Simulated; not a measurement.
The numbers below are computed, except where a source is named.
Species: Fr+. Configuration: [Rn]. Level of theory: Dirac Kohn-Sham, LDA (Slater exchange, Perdew-Wang correlation), spin-unpolarised, spherical densities, finite nucleus; Fermi nuclear charge, rms radius 5.6951 fm (a radial shooting solver on a logarithmic mesh with Libxc functionals).

Spin-orbit splittings of the eigenvalues, e(l+1/2) - e(l-1/2), with zeta = 2 splitting/(2l+1) and mean radii in bohr:

shell,occ.,splitting (eV),zeta (eV),<r> j=l-1/2,<r> j=l+1/2
2p,6,2906,1937,0.05013,0.05968
3p,6,659.2,439.5,0.1507,0.1680
3d,10,137.5,55.00,0.1453,0.1505
4p,6,167.0,111.3,0.3497,0.3853
4d,10,31.09,12.44,0.3852,0.3962
4f,14,7.625,2.178,0.3945,0.4002
5p,6,36.05,24.04,0.7886,0.8720
5d,10,4.993,1.997,1.017,1.050
6p,6,4.688,3.125,2.040,2.322

Timing: the calculation behind this needed 0.12 s (wall time) on one thread (processor not recorded).
